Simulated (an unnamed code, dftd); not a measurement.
Reaction: CH2S (SMILES C=S) → CHS (SMILES S=[CH], doublet) + H (doublet) (the C-H bond breaks)
Each species at its own B3LYP-D3(BJ)/def2-TZVP minimum (unnamed code).

Quantity: bond dissociation energy (enthalpy at 298 K, B3LYP-D3(BJ) rigid-rotor harmonic-oscillator terms), in kcal/mol. Radicals and triplets start from unrestricted determinants; spin-orbit coupling is neglected. Cores are frozen in correlated methods. Rows without X2C or -DK are non-relativistic. CBS(X,Y): correlation extrapolated as X^-3, Hartree-Fock from the larger set (Q,5: extrapolated as (X+1)exp(-9√X)). A bracket is a step between two methods taken in the basis named. The functionals are non-relativistic, so their misses hold any scalar relativity. Double hybrids freeze cores in their MP2 part. '+ core + X2C': CCSD(T) terms for core correlation (cc-pwCVTZ, 1s frozen past Ne) and scalar relativity (cc-pVTZ-DK). For partners of very few electrons the exact lower level stands in for a higher one. The restricted determinant of CH2S (C=S, singlet) is unstable towards broken spin symmetry in at least one set run. The UHF reference of CHS ([CH]=S, doublet) is spin-contaminated (<S^2> up to 0.26 over the pure value in the sets run).

```tsv
level	program	bond dissociation energy (kcal/mol)	difference against the last row
HF/cc-pV(D+d)Z	unnamed code	70.3	-21.7
r2SCAN-D3(BJ)/def2-TZVPD	unnamed code + dftd3	87.7	-4.3
r2SCANh/def2-TZVPD	unnamed code	88.0	-4.0
CAM-B3LYP-D3(BJ)/def2-TZVPD	unnamed code + dftd3	91.1	-0.9
wB97M-V/def2-TZVPD	unnamed code	92.2	0.2
B2PLYP/def2-TZVPD	unnamed code	89.0	-3.0
B2GP-PLYP-D4/def2-TZVPD	unnamed code + dftd4	89.5	-2.5
MP2/cc-pV(D+d)Z	unnamed code	93.7	1.7
CCSD/CBS(cc-pV(Q+d)Z,cc-pV(5+d)Z)	unnamed code	92.9	0.9
CCSD(T)/cc-pV(Q+d)Z	unnamed code	92.5	0.5
CCSD(T)/cc-pV(5+d)Z	unnamed code	92.6	0.6
CCSDT(Q)/cc-pV(D+d)Z	unnamed code	87.5	-4.5
CCSDT(Q)/cc-pV(T+d)Z	unnamed code	91.0	-1.0
CCSDT(Q)/cc-pV(Q+d)Z	unnamed code	91.6	-0.4
CCSDTQ/cc-pV(D+d)Z	unnamed code	87.6	-4.4
CCSD(T)/CBS(cc-pV(Q+d)Z,cc-pV(5+d)Z) + [CCSDT(Q) - CCSD(T)]/cc-pV(T+d)Z + core + X2C	unnamed code	91.9	-0.1
CCSD(T)/CBS(cc-pV(Q+d)Z,cc-pV(5+d)Z) + [CCSDT(Q) - CCSD(T)]/cc-pV(Q+d)Z + [CCSDTQ - CCSDT(Q)]/cc-pV(D+d)Z + core + X2C	unnamed code	92.0	0.0
```
